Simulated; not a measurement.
Reaction (cleavage of the Si–Si bond): `[SiH3][SiH]1BO1` + `N=C(O)F` → `O/C(F)=N/[SiH3]` + `B1O[SiH2]1`

Isolated molecules relaxed with PBE0-D4/def2-TZVP; ΔE leaves out vibrations. CBS: MP2 limit from def2 TZ/QZ plus the TZ coupled-cluster correction, frozen cores. Functionals use def2-TZVPP. B3LYP here is the variant with VWN-RPA as its local correlation; programs differ in this. One conformer a species, not always the lowest.

```csv
level,ΔE (kcal/mol),difference from CCSD(T)/CBS
B97M-V,-9.2,1.3
r2SCAN0-D4,-10.0,0.5
CAM-B3LYP-D4,-11.9,-1.4
B2PLYP,-11.6,-1.1
PBE0,-7.5,3.0
B3LYP,-10.7,-0.2
r2SCAN0,-10.0,0.5
CAM-B3LYP,-12.1,-1.6
SCS-MP2/def2-QZVPP,-13.2,-2.7
CCSD/CBS(def2),-11.1,-0.6
CCSD(T)/CBS,-10.5,0
```

Largest T1 diagnostic among the species: 0.017.

Leaving LDA and LC-ωPBE aside and taking each functional with its dispersion term where it has one, the values, not all of them listed here, spread over 6.1 kcal/mol, from BHLYP-D4 to PBE-D4. LDA lies −1.0 kcal/mol from PBE without D4. From PBE to PBE0 (25 % exact exchange), in def2-TZVPP and without D4, ΔE moves by −1.4 kcal/mol. In def2-TZVPP, CCSD(T) changes the Hartree–Fock value by +4.5 kcal/mol (the triples alone add +0.6 kcal/mol) and MP2 changes it by +2.2 kcal/mol.

CCSD(T)/CBS has its own doubt, a few kJ/mol and more with outer-core shells, so smaller differences from it don't rank the levels.

Wall-clock times of runs on species here (6 to 9 atoms): PBE-D4/def2-TZVPP single point (4 runs), 1.2 to 3 s each; CAM-B3LYP-D4/def2-TZVPP single point (4 runs), 1.4 to 3.8 s each; B97M-V/def2-TZVPP single point (4 runs), 4.3 to 13 s each; PBE0-D4/def2-TZVP vibrational analysis (4 runs), 34 s to 2.1 min each. They ran on 2 threads of various AMD EPYC and Arm Neoverse processors. The hosts were shared with other jobs. The program was a development build.
